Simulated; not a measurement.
## Four-centre ligand exchange

Start structure (CH6BFO2, singlet), relaxed at PBE0-D4/def2-TZVP:

```
11
angstrom
B -0.4966 -0.3479 -0.2321
C 0.3576 -0.4982 1.0697
O -1.5248 -1.1676 -0.5926
O -0.2210 0.6765 -1.1086
H 0.9881 1.7914 -0.8606
F 1.6903 2.3789 -0.6431
H -0.2767 -0.4518 1.9604
H 0.8600 -1.4703 1.0949
H 1.1192 0.2773 1.1562
H -1.6968 -1.8725 0.0338
H -0.7991 0.6842 -1.8777
```

The step: CH₅BO₂ ([CH3][B]([OH])[OH]) + HF → BH₂O₂F ([OH][B]([OH])[F]) + CH₄; bonds formed: B1–F6, C2–H5; bonds broken: B1–C2, H5–F6. Program: an electronic-structure code. Basis: def2-TZVPP and def2-QZVPP. Cores are frozen in the correlated methods. Extrapolation: Hartree–Fock as exp(−7.88 √X), correlation as X^−2.97. Energies below are by CCSD(T) at an estimated basis limit (MP2 extrapolated from triple and quadruple zeta, plus CCSD(T) − MP2 in triple zeta).

Problem. What are the electronic barrier and the energy of the step, from the start structure to the end structure? (An estimate is asked for; the value comes from the calculation.)

Solution. Computed: Barrier 1.967 eV; step energy -1.070 eV (downhill); reverse barrier, their difference, 3.037 eV. Barrier and step energy count from the start structure, the reverse barrier from the end structure.

The saddle point: One imaginary mode of 1126i cm⁻¹.
```json
{"pair": "B1–F6", "start (Å)": "3.52", "saddle (Å)": "1.72", "end (Å)": "1.33"}
{"pair": "C2–H5", "start (Å)": "3.06", "saddle (Å)": "1.36", "end (Å)": "1.09"}
{"pair": "B1–C2", "start (Å)": "1.56", "saddle (Å)": "1.77", "end (Å)": "3.44"}
{"pair": "H5–F6", "start (Å)": "0.94", "saddle (Å)": "1.18", "end (Å)": "2.88"}
```

Zero-point energy (harmonic, PBE0-D4): ZPE is 2.272 eV at the start and 2.150 eV at the saddle, so the barrier goes from 1.967 to 1.845 eV.

The T1 diagnostic stays at or below 0.013. The start structure is not quite a true minimum (one mode of 33i cm⁻¹). The end structure is not quite a true minimum (one mode of 39i cm⁻¹).

Labels in which every atom is bracketed show which atoms are joined, not bond orders.

For scale, one of the runs: CCSD(T)/def2-TZVPP, 239 basis functions, launched by `dft run in.yaml --threads 4 --pin off --events-out ev --progress --plain --max-ram 9574MiB`. The run took 92 s on 4 CPU threads of an Intel Xeon Platinum 8259CL (shared host), with 5 GiB of host memory at its peak.
